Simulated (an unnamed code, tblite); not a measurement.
Cost and result up the ladder for cis-[Mn(NCS)2(H2O)4]+ (C2H8MnN2O4S2⁺) (19 atoms). The state is a triplet with charge 1. Geometry: PBE-D4/def2-SVP.

| atom | x (Å) | y (Å) | z (Å) |
| --- | --- | --- | --- |
| Mn1 | 0.049 | -0.068 | -0.324 |
| N2 | 0.810 | 1.205 | 0.771 |
| C3 | 1.105 | 1.600 | 1.889 |
| S4 | 1.515 | 2.179 | 3.306 |
| O5 | -0.674 | -1.394 | -1.771 |
| H6 | -1.328 | -1.979 | -1.332 |
| H7 | 0.011 | -1.996 | -2.130 |
| N8 | -1.054 | -0.884 | 0.913 |
| C9 | -1.676 | -0.815 | 1.962 |
| S10 | -2.502 | -0.803 | 3.314 |
| O11 | 1.215 | 0.652 | -1.904 |
| H12 | 1.759 | 1.391 | -1.558 |
| H13 | 0.691 | 1.037 | -2.637 |
| O14 | 1.473 | -1.432 | 0.083 |
| H15 | 1.122 | -1.967 | 0.828 |
| H16 | 2.305 | -1.036 | 0.419 |
| O17 | -1.357 | 1.266 | -0.867 |
| H18 | -1.197 | 2.064 | -0.316 |
| H19 | -2.269 | 0.979 | -0.647 |

The unnamed code on 2 threads of AMD EPYC 7R13 on a shared host and a share (18 GiB) of an NVIDIA H100 80GB HBM3; xTB runs through tblite. Times are rough, summed over both states, and most runs start from the orbitals of an earlier one. RPA@PBE/def2-TZVP serves as the yardstick here, not as an exact answer. Differences are given only for rows in sets of like size (and for xTB, whose basis is part of the method), since another set adds its own error. The other state is a quintet at its own geometry.

The 6-31G sets use Cartesian d functions. The xTB rows come from tblite. B3LYP takes the VWN-RPA correlation. Correlated methods freeze 23 core orbitals; core or outer-core shells of Mn are correlated, in sets that lack core-valence functions. Single mean-field runs in def2-TZVP are fitted with def2-universal-jkfit. The name describes the triplet; other states may take another shape.

Run but left out: HF/6-31G, HF/def2-SVP, HF/def2-TZVP, MP2/def2-SVP, MP2/def2-TZVP (triplet: ⟨S²⟩ 2.42 to 2.48, where a pure state has 2.00); PBE0-D4/def2-TZVP, BHLYP-D4/def2-TZVP, CCSD/def2-SVP, CCSD(T)/def2-SVP (quintet: ⟨S²⟩ 6.31 to 7.17, where a pure state has 6.00).

Correlated methods converge slowly with the basis.

xTB has no spin-polarisation term.

```json
{"level": "GFN2-xTB", "functions": "67"}
{"level": "GFN1-xTB", "functions": "75"}
{"level": "B3LYP-D4/6-31G", "functions": "143", "wall time": "6 s"}
{"level": "PBE-D4/def2-TZVP (with forces)", "functions": "415", "wall time": "11 s"}
{"level": "RPA@PBE/def2-TZVP", "functions": "415", "wall time": "11 s"}
{"level": "r2SCAN-D4/def2-TZVP", "functions": "415", "wall time": "13 s"}
{"level": "B97M-V/def2-TZVP", "functions": "415", "wall time": "20 s"}
```

Task: Estimate what each level gives for the quintet − triplet (eV).

Result: 
```csv
level,quintet − triplet (eV),difference from RPA@PBE/def2-TZVP (eV),remarks
GFN2-xTB,0.75,1.90,–
GFN1-xTB,0.89,2.03,–
B3LYP-D4/6-31G,-1.00,–,spin-contaminated (⟨S²⟩ 6.20) (quintet)
PBE-D4/def2-TZVP (with forces),-0.79,0.35,–
RPA@PBE/def2-TZVP,-1.15,0.00,–
r2SCAN-D4/def2-TZVP,-1.08,0.06,"spin-contaminated (⟨S²⟩ 2.16) (triplet), spin-contaminated (⟨S²⟩ 6.22) (quintet)"
B97M-V/def2-TZVP,-1.01,0.14,spin-contaminated (⟨S²⟩ 6.25) (quintet)
```
